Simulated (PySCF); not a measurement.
Coordinates in bohr (charge 0 multiplicity 1):
```
Lr   -0.0424    0.0000   -0.2549
O    -2.8440    0.0000    1.8132
F     2.9676    0.0000    2.0346
```

Level of theory: PySCF, PBE0, basis Lr Stuttgart RSC 1997 with ECP60, O def2-SVP, F def2-SVP (scalar-relativistic core potentials, no spin–orbit coupling, density fitting).

This geometry of LrOF is a stationary point at this level.

(1) What is the point group?

(2) Is it a minimum?

(3) List the harmonic modes with their infrared intensities.

Answers

(1) Cs.

(2) Yes: all harmonic wavenumbers are real.

(3) 
| symmetry | ω (cm⁻¹) | IR (km/mol) | type |
| --- | --- | --- | --- |
| a' | 208 | 14.5 | bend |
| a' | 569 | 94.8 | stretch |
| a' | 820 | 111 | stretch |

This need not be the most stable arrangement of these atoms. Spin–orbit coupling, left out here, can matter for elements this heavy.

Timing: the PySCF run behind this (3 atoms in its input) took 1.7 min of wall time on 4 threads (processor not recorded).
